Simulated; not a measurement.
The francium ion Fr83+, [He] 2s2. Method: non-relativistic Kohn-Sham, exchange-only PBE, spin-polarised, spherical densities, point nucleus; computed with a radial shooting solver on a logarithmic mesh with Libxc functionals. Every spin shell is full or empty, so the densities are truly spherical. Functionals are evaluated on that one density, not self-consistently. Rank these orbital-free kinetic functionals by their error against the exact value of the orbitals, and give that value: Thomas-Fermi, von Weizsacker, TF + vW, TF + vW/5, Thakkar, Pearson, LKT, PG1, DePristo-Kress, Ernzerhof.

Answer. Exact: 9324.75 hartree. From best to worst, with 100 (|E| - |E exact|)/|E exact| (equal figures are ties): Ernzerhof +0.13, Thakkar -1.56, DePristo-Kress -2.80, Pearson -5.63, TF + vW/5 +5.88, Thomas-Fermi -11.33, von Weizsacker -13.95, PG1 +40.46, LKT +47.47, TF + vW +74.71.

Cost: the run behind this took 0.07 s on one thread (processor not recorded).
